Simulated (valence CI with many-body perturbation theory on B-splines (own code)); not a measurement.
Results of a calculation; reference values are marked as such.
Hyperfine factors and g values of At14+

Method: configuration interaction combined with many-body perturbation theory (CI+MBPT): three valence electrons over a frozen Dirac-Fock core [Xe] 4f14, radial functions for each j: 9 s, 9 p, 10 d, 8 f, 5 g, 3 h, 1 i, with the one-electron correlation potential Σ1, the two-electron term Σ2, the three-electron term Σ3, Breit, model QED; selected CI, second order for the rest (own B-spline code, finite nucleus).

No measured spectrum was set against this ion. As an estimate, terms of the open shell hold to 2 to 4 % of their energy, and close levels can change places. The list stops below the first excitations out of the core. Only levels of the ground parity were solved; by the run's estimate the other parity begins above the list, which can be wrong where configurations are misplaced.

A/g_I is the dipole constant over the nuclear g factor μ/I (μ in nuclear magnetons, uniformly magnetised nucleus), B/Q the quadrupole constant per barn. Both hold the static response of the core; the bare values leave it out. Large factors of s and p1/2 electrons are usually good to 5 to 10 %; those of open d and f shells near neutrality can be off by tens of per cent, and small factors of p3/2, d and f electrons come from cancelling terms and can be off by a factor of two or in sign, in half-filled shells by more. B is blank for J = 1/2, where it vanishes, and for nearly pure S terms. Energies count from the lowest level.

Levels are named by their leading jj configuration (3d3/2^4 stands for four electrons in 3d with j = 3/2), which in mixed levels can hold well under half, so a name can repeat and another be missing. Letters in brackets count levels of one name in rising energy.

```tsv
Level	E (cm⁻¹)	g	A/g_I (MHz)	A/g_I bare	B/Q (MHz/b)	B/Q bare
(5d3/2^3) J=3/2	0.0	0.628	7850	6710	-4170	-3750
(5d3/2^2 5d5/2) J=5/2 [a]	31748	1.048	3520	3760	-2410	-2210
(5d3/2^2 5d5/2) J=3/2	41679	1.260	1900	2980	-1470	-1320
(5d3/2^2 5d5/2) J=7/2	44436	1.091	3440	3900	678	503
(5d3/2^2 5d5/2) J=9/2	47124	1.079	3710	4170	4340	3720
(5d3/2^2 5d5/2) J=1/2	48038	1.929	-6270	-3250		
(5d3/2^2 5d5/2) J=5/2 [b]	72625	1.416	229	1810	5900	5160
(5d3/2 5d5/2^2) J=7/2 [a]	77812	1.064	3060	3300	388	352
(5d3/2 5d5/2^2) J=9/2	82527	1.139	2650	3200	1710	1440
(5d3/2 5d5/2^2) J=3/2 [a]	89370	1.153	2840	3520	-4710	-4190
(5d3/2 5d5/2^2) J=1/2	92813	1.405	-2190	-1190		
(5d3/2 5d5/2^2) J=11/2	96403	1.090	3210	3620	10100	8960
(5d3/2 5d5/2^2) J=5/2 [a]	99193	1.158	1350	1740	6960	6210
(5d3/2 5d5/2^2) J=5/2 [b]	105160	1.100	3290	3760	-2000	-1800
(5d3/2 5d5/2^2) J=7/2 [b]	108910	1.111	3160	3680	2270	2060
(5d5/2^3) J=9/2	127060	1.133	2230	2670	1480	1350
(5d3/2 5d5/2^2) J=3/2 [b]	127820	1.088	3980	4530	3550	3170
(5d5/2^3) J=3/2	150600	0.932	4440	4240	3240	2910
(5d5/2^3) J=5/2	162240	1.159	2110	2660	1540	1400
```

The run behind this took 1.7 min (wall time) on one thread of Intel Xeon Platinum 8488C (Sapphire Rapids). The host was shared with other jobs, which can slow a run.
